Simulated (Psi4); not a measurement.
K, charge -1, singlet (a state made from the parent by changing its charge) (a gas-phase anion, which may not be bound at this level); TPSS/6-311G** run with Psi4.

The Psi4 input:
```
memory 2 GB

molecule mol {
-1 1
  K     0.000000    0.000000    0.000000
}

set basis 6-311g**
set reference rks

energy('tpss')
print_variables()
```

Q: What does Psi4 print? Leave out banner, timings and long lists.

A: 
```
   => Loading Basis Set <=

    Name: 6-311G**
    Role: ORBITAL
    Keyword: BASIS

         ---------------------------------------------------------
                                   SCF
               by Justin Turney, Rob Parrish, Andy Simmonett
                          and Daniel G. A. Smith
                              RKS Reference
         ---------------------------------------------------------

  ==> Geometry <==

    Molecular point group: d2h
    Geometry (in Angstrom), charge = -1, multiplicity = 1:

       Center              X                  Y                   Z               Mass
    ------------   -----------------  -----------------  -----------------  -----------------
         K            0.000000000000     0.000000000000     0.000000000000    38.963706486400

  Running in d2h symmetry.

  Rotational constants: A = ************  B = ************  C = ************ [cm^-1]
  Rotational constants: A = ************  B = ************  C = ************ [MHz]
  Nuclear repulsion =    0.000000000000000

  Charge       = -1
  Multiplicity = 1
  Electrons    = 20
  Nalpha       = 10
  Nbeta        = 10

  ==> Algorithm <==

  SCF Algorithm Type is DF.
  DIIS enabled.
  MOM disabled.
  Fractional occupation disabled.
  Guess Type is CORE.
  Energy threshold   = 1.00e-06
  Density threshold  = 1.00e-06
  Integral threshold = 1.00e-12

  ==> Primary Basis <==

  Basis Set: 6-311G**
    Blend: 6-311G**
    Number of shells: 17
    Number of basis functions: 39
    Number of Cartesian functions: 41
    Spherical Harmonics?: true
    Max angular momentum: 2

  ==> DFT Potential <==

   => LibXC <=

    Version 7.1.2
    S. Lehtola, C. Steigemann, M. J. T. Oliveira, and M. A. L. Marques,  SoftwareX 7, 1–5 (2018) (10.1016/j.softx.2017.11.002)

   => Composite Functional: TPSS <=

    TPSS Meta-GGA XC Functional

    J. Tao, et al., Phys. Rev. Lett., 91, 146401, 2003

    Deriv               =              1
    GGA                 =           TRUE
    Meta                =           TRUE

    Exchange Hybrid     =          FALSE
    MP2 Hybrid          =          FALSE

   => Exchange Functionals <=

    1.0000   XC_MGGA_X_TPSS

   => Correlation Functionals <=

    1.0000   XC_MGGA_C_TPSS

   => LibXC Density Thresholds  <==

    XC_MGGA_C_TPSS:  1.00E-15
    XC_MGGA_X_TPSS:  1.00E-15

   => Molecular Quadrature <=

    Radial Scheme          =       TREUTLER
    Pruning Scheme         =           NONE
    Nuclear Scheme         =       TREUTLER

    Blocking Scheme        =         OCTREE
    BS radius alpha        =              1
    Pruning alpha          =              1
    Radial Points          =             75
    Spherical Points       =            302
    Total Points           =          21140
    Total Blocks           =            250
    Max Points             =            252
    Max Functions          =             39
    Weights Tolerance      =       1.00E-15

   => Loading Basis Set <=

    Name: (6-311G** AUX)
    Role: JKFIT
    Keyword: DF_BASIS_SCF

  ==> Integral Setup <==

  SCF_SUBTYPE=INCORE selected. In-core MEM_DF algorithm will be used.
  Using in-core AOs.

  ==> MemDFJK: Density-Fitted J/K Matrices <==

    J tasked:                   Yes
    K tasked:                    No
    wK tasked:                   No
    Algorithm:                 Core
    Schwarz Cutoff:           1E-12
    Mask sparsity (%):       0.0000
    Fitting Condition:        1E-10

   => Auxiliary Basis Set <=

  Basis Set: (6-311G** AUX)
    Blend: DEF2-UNIVERSAL-JKFIT
    Number of shells: 44
    Number of basis functions: 160
    Number of Cartesian functions: 203
    Spherical Harmonics?: true
    Max angular momentum: 4

  Minimum eigenvalue in the overlap matrix is 2.5281743269E-02.
  Reciprocal condition number of the overlap matrix is 7.9433765827E-03.
    Using symmetric orthogonalization.

  ==> Pre-Iterations <==

  SCF Guess: Core (One-Electron) Hamiltonian.

   -------------------------------------------------------
    Irrep   Nso     Nmo     Nalpha   Nbeta   Ndocc  Nsocc
   -------------------------------------------------------
     Ag        12      12       4       4       4       0
     B1g        2       2       0       0       0       0
     B2g        2       2       0       0       0       0
     B3g        2       2       0       0       0       0
     Au         0       0       0       0       0       0
     B1u        7       7       2       2       2       0
     B2u        7       7       2       2       2       0
     B3u        7       7       2       2       2       0
   -------------------------------------------------------
    Total      39      39      10      10      10       0
   -------------------------------------------------------

  ==> Iterations <==

                           Total Energy        Delta E     RMS |[F,P]|

   @DF-RKS iter   1:  -562.64491207433048   -5.62645e+02   1.63691e+00 ADIIS
   @DF-RKS iter   2:  -575.92509910586966   -1.32802e+01   5.16394e-01 ADIIS
   @DF-RKS iter   3:  -597.37178130133987   -2.14467e+01   1.22851e-01 ADIIS
   @DF-RKS iter   4:  -597.71600723136555   -3.44226e-01   1.22924e-01 ADIIS
   @DF-RKS iter   5:  -599.93910050979321   -2.22309e+00   6.06223e-03 ADIIS/DIIS
   @DF-RKS iter   6:  -599.94121496038736   -2.11445e-03   2.00497e-03 ADIIS/DIIS
   @DF-RKS iter   7:  -599.94142145469743   -2.06494e-04   7.64287e-04 ADIIS/DIIS
   @DF-RKS iter   8:  -599.94152005904618   -9.86043e-05   8.89619e-05 DIIS
   @DF-RKS iter   9:  -599.94152161601426   -1.55697e-06   3.26523e-06 DIIS
   @DF-RKS iter  10:  -599.94152161886814   -2.85388e-09   1.39429e-07 DIIS
  Energy and wave function converged.

  ==> Post-Iterations <==

   Electrons on quadrature grid:
      Ntotal   =   19.9999999965 ; deviation = -3.521e-09

    Orbital Energies [Eh]
    ---------------------

    Doubly Occupied:

       1Ag  -129.044494     2Ag   -12.813637     1B2u  -10.176220
       1B3u  -10.176220     1B1u  -10.176220     3Ag    -1.164811
       2B2u   -0.556107     2B3u   -0.556107     2B1u   -0.556107
       4Ag     0.032501

    Virtual:

       3B2u    0.066254     3B3u    0.066254     3B1u    0.066254
       5Ag     0.132198     4B2u    0.166321     4B3u    0.166321
       4B1u    0.166321     1B1g    0.265548     6Ag     0.265548
       1B3g    0.265548     1B2g    0.265548     7Ag     0.265548
       5B2u    0.816398     5B3u    0.816398     5B1u    0.816398
       2B1g    1.177810     8Ag     1.177810     2B3g    1.177810
       2B2g    1.177810     9Ag     1.177810    10Ag     1.235540
       6B2u    3.877555     6B3u    3.877555     6B1u    3.877555
      11Ag    12.171796     7B2u   93.693916     7B3u   93.693916
       7B1u   93.693916    12Ag   283.320143

    Final Occupation by Irrep:
             Ag   B1g   B2g   B3g    Au   B1u   B2u   B3u
    DOCC [     4,    0,    0,    0,    0,    2,    2,    2 ]
    NA   [     4,    0,    0,    0,    0,    2,    2,    2 ]
    NB   [     4,    0,    0,    0,    0,    2,    2,    2 ]

  @DF-RKS Final Energy:  -599.94152161886814

   => Energetics <=

    Nuclear Repulsion Energy =              0.0000000000000000
    One-Electron Energy =                -826.7174094758064484
    Two-Electron Energy =                 260.2923296711203989
    DFT Exchange-Correlation Energy =     -33.5164418141820946
    Empirical Dispersion Energy =           0.0000000000000000
    VV10 Nonlocal Energy =                  0.0000000000000000
    Total Energy =                       -599.9415216188681370

Computation Completed

Properties will be evaluated at   0.000000,   0.000000,   0.000000 [a0]

Properties computed using the SCF density matrix

 Multipole Moments:

 ------------------------------------------------------------------------------------
     Multipole            Electronic (a.u.)      Nuclear  (a.u.)        Total (a.u.)
 ------------------------------------------------------------------------------------

 L = 1.  Multiply by 2.5417464519 to convert [e a0] to [Debye]
 Dipole X            :          0.0000000            0.0000000            0.0000000
 Dipole Y            :          0.0000000            0.0000000            0.0000000
 Dipole Z            :          0.0000000            0.0000000            0.0000000
 Magnitude           :                                                    0.0000000

 ------------------------------------------------------------------------------------

  Variable Map:
  ----------------------------------------------------------------------------
  "CURRENT ENERGY"              =>    -599.941521618868
  "CURRENT REFERENCE ENERGY"    =>    -599.941521618868
  "DD SOLVATION ENERGY"         =>       0.000000000000
  "DFT FUNCTIONAL TOTAL ENERGY" =>    -599.941521618868
  "DFT TOTAL ENERGY"            =>    -599.941521618868
  "DFT VV10 ENERGY"             =>       0.000000000000
  "DFT XC ENERGY"               =>     -33.516441814182
  "GRID ELECTRONS ALPHA"        =>       9.999999998240
  "GRID ELECTRONS BETA"         =>       9.999999998240
  "GRID ELECTRONS TOTAL"        =>      19.999999996479
  "NUCLEAR REPULSION ENERGY"    =>       0.000000000000
  "ONE-ELECTRON ENERGY"         =>    -826.717409475806
  "PCM POLARIZATION ENERGY"     =>       0.000000000000
  "PE ENERGY"                   =>       0.000000000000
  "SCF ITERATION ENERGY"        =>    -599.941521618868
  "SCF ITERATIONS"              =>      10.000000000000
  "SCF TOTAL ENERGY"            =>    -599.941521618868
  "TWO-ELECTRON ENERGY"         =>     260.292329671120
  "XC GRID RADIAL POINTS"       =>      75.000000000000
  "XC GRID SPHERICAL POINTS"    =>     302.000000000000
  "XC GRID TOTAL POINTS"        =>   21140.000000000000

  Array Variable Map:
  ----------------------------------------------------------------------------
  "CURRENT DIPOLE"              =>       0.000000000000 ... 0.000000000000 1 by 3
  "SCF DIPOLE"                  =>       0.000000000000 ... 0.000000000000 1 by 3
  "SCF TOTAL ENERGIES"          =>    -562.644912074330 ... -599.941521618868 1 by 10
```
